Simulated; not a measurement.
Reactions of CH₄FGaGeO (`O=[CH][Ga]([F])[GeH3]`).

Program: an electronic-structure code. Geometries: PBE0-D4/def2-TZVP. ΔE: electronic, gas phase. CBS: MP2 limit from def2 TZ/QZ plus the TZ coupled-cluster correction, frozen cores. This one scheme is used for every species, atoms too. For atomizations the MP2-based limit and the directly extrapolated one differ by several kJ/mol either way, and by 10 to 25 for some Ge, Se and Sn compounds, so smaller differences from it don't rank the levels. Functionals use def2-TZVPP. Open shells (•) are unrestricted, without spin–orbit coupling. Spin–orbit coupling would lower the free atoms: a little for C, F, O; clearly for Ga, Ge. def2 core potentials past Kr. For Ga, Ge, Te outer-core shells are correlated without core-valence functions, so the limit isn't a true one: a few kJ/mol of doubt a bond, and 10 to 20 or more in all where bonds break to atoms. Scalar relativity is left out up to krypton. One conformer a species, not always the lowest.

```csv
reaction,CCSD(T)/CBS(def2) (kJ/mol)
`O=[CH][Ga]([F])[GeH3]` + `CO[SiH](O)F` → `CO[SiH](F)[O][GeH3]` + `O=[CH][GaH][F]`,?
`O=[CH][Ga]([F])[GeH3]` + H₂ → `O=[CH][GaH][F]` + GeH₄,26
`O=[CH][Ga]([F])[GeH3]` + `OC(O)F` → `OC(F)[O][GeH3]` + `O=[CH][GaH][F]`,13
`O=[CH][Ga]([F])[GeH3]` → `O=[CH][GaH][F]` + `[GeH2]`,215
`O=[CH][Ga]([F])[GeH3]` + `[GeH3][TeH]` → `[GeH3][Te][GeH3]` + `O=[CH][GaH][F]`,-26
`O=[CH][Ga]([F])[GeH3]` + HCl → `[F][Ga]([Cl])[GeH3]` + `C=O`,-147
`O=[CH][Ga]([F])[GeH3]` + `OC[TeH]` → `[GeH3][O]C[TeH]` + `O=[CH][GaH][F]`,?
`O=[CH][Ga]([F])[GeH3]` + CH₃NH₂ → `O=[CH][GaH][F]` + `N[CH2][GeH3]`,?
`O=[CH][Ga]([F])[GeH3]` + `N=C1O[SiH2]1` → `[GeH3]/[N]=C1\O[SiH2]1` + `O=[CH][GaH][F]`,33
`O=[CH][Ga]([F])[GeH3]` → C• + F• + Ga• + Ge• + 4 H• + O•,2930
```

**Question.** Fill in the missing values. (Best estimate.)

**Answer.** The program gave: `O=[CH][Ga]([F])[GeH3]` + `CO[SiH](O)F` → `CO[SiH](F)[O][GeH3]` + `O=[CH][GaH][F]`: +6.3 kJ/mol; `O=[CH][Ga]([F])[GeH3]` + `OC[TeH]` → `[GeH3][O]C[TeH]` + `O=[CH][GaH][F]`: +27.7 kJ/mol; `O=[CH][Ga]([F])[GeH3]` + CH₃NH₂ → `O=[CH][GaH][F]` + `N[CH2][GeH3]`: +67.3 kJ/mol.

Largest T1 diagnostic: 0.017, for `N=C1O[SiH2]1`.

Wall times of runs on species here (2 to 13 atoms): PBE0-D4/def2-TZVPP single point (20 runs), 0.05 to 4.9 s each on 2 to 4 threads, plus one NVIDIA H100 GPU for one of the runs; PBE0-D4/def2-TZVP vibrational analysis (18 runs), 0.15 s to 3.2 min each on 2 to 4 threads, plus one NVIDIA H100 GPU for one of the runs. They ran on various AMD EPYC, Arm Neoverse and Intel Xeon processors (where recorded). Some hosts and some GPUs were shared, so the times are rough. The program was a development build.
